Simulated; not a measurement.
Results of a calculation; reference values are marked as such.
All-electron atom: the platinum ion Pt+ in [Xe] 4f14 5d(3/2: 3, 5/2: 5) 6s1 (not the ground configuration). Level of theory: Dirac Kohn-Sham, PBE, spin-unpolarised, spherical densities, finite nucleus; Fermi nuclear charge, rms radius 5.427 fm (a radial shooting solver on a logarithmic mesh with Libxc functionals).

Radial electron density D(r) = 4 pi r^2 rho(r):

```
   r/bohr * D(r) (the largest magnitude, 142, reaches the edge; | marks zero)
 0.001589 |       *
 0.002154 |          *
 0.002896 |                *
 0.003924 |                      *
 0.005318 |                              *
  0.00715 |                                     *
 0.009691 |                                          *
  0.01313 |                                          *
   0.0178 |                                       *
  0.02393 |                                      *
  0.03243 |                                           *
  0.04396 |                                                     *
   0.0591 |                                                      *
  0.08009 |                                             *
   0.1085 |                                             *
   0.1459 |                                                   *
   0.1978 |                                        *
   0.2681 |                           *
   0.3604 |                                *
   0.4884 |                          *
   0.6619 |            *
     0.89 |       *
    1.206 |     *
    1.635 |  *
    2.198 |*
    2.979 *
    4.037 *
    5.427 *
    7.355 *
```

D(r) has 4 maxima, at r = 0.0116, 0.0528, 0.147, 0.384 bohr, and minima at 0.0228, 0.0947, 0.272 bohr, inside which lie 2.03, 11.10, 30.08 electrons.

Run time: the run behind this took 0.22 s on one thread (processor not recorded).
